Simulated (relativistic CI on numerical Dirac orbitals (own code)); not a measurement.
## Radial parameters of At⁴⁰⁺

Computed by Dirac-Coulomb-Breit CI, KLI orbitals optimised for each configuration, a model potential for QED, unscaled Slater integrals (own radial code, finite nucleus).

Slater integrals F^k, G^k are unscaled and averaged over j, outside the closed core [Ar] 3d10; ζ comes from projecting the Hamiltonian with its Breit term on Σ l·s of the shell.

- 4s²4p⁶4d⁹: ζ(4d) = 114870 cm⁻¹; <r>(4d) = 0.357, <r^2>(4d) = 0.1458 (bohr units).
- 4s²4p⁶4d⁸4f: F^2(4d,4d) = 280370, F^4(4d,4d) = 190770, ζ(4d) = 114750, F^2(4d,4f) = 282420, F^4(4d,4f) = 183530, G^1(4d,4f) = 286090, G^3(4d,4f) = 198580, G^5(4d,4f) = 146310, ζ(4f) = 22278 cm⁻¹; <r>(4d) = 0.3572, <r^2>(4d) = 0.146, <r>(4f) = 0.3332, <r^2>(4f) = 0.126 (bohr units).
- 4s²4p⁵4d¹⁰: ζ(4p) = 956530 cm⁻¹; <r>(4p) = 0.3543, <r^2>(4p) = 0.1424 (bohr units).

(1) Give the Racah parameters of the d shell in 4s²4p⁶4d⁸4f.

Averages of the first 10 configurations, taken without configuration mixing, which lowers the lowest level and can move excited configurations by several eV; other configurations of the list can lie among them:

```csv
Configuration,Parity,States,Average energy above the lowest level (eV)
4s²4p⁶4d⁹,even,10,16.1
4s²4p⁶4d⁸4f,odd,630,290.8
4s²4p⁵4d¹⁰,odd,6,325.8
4s4p⁶4d¹⁰,even,2,586.3
4s²4p⁵4d⁹4f,even,840,597.7
4s4p⁶4d⁹4f,odd,280,858.4
4s²4p⁶4d⁸5s,even,90,636.6
4s²4p⁶4d⁷4f5s,odd,3360,911.0
4s²4p⁶4d⁸5p,odd,270,745.7
4s²4p⁶4d⁸5d,even,450,875.8
```

Results:

(1) B = F²/49 − 5F⁴/441 = 3559 cm⁻¹ and C = 35F⁴/441 = 15140 cm⁻¹.

The calculation behind this needed 0.8 s (wall time) on one thread of Arm Neoverse V1. The host was shared, so the time is rough.
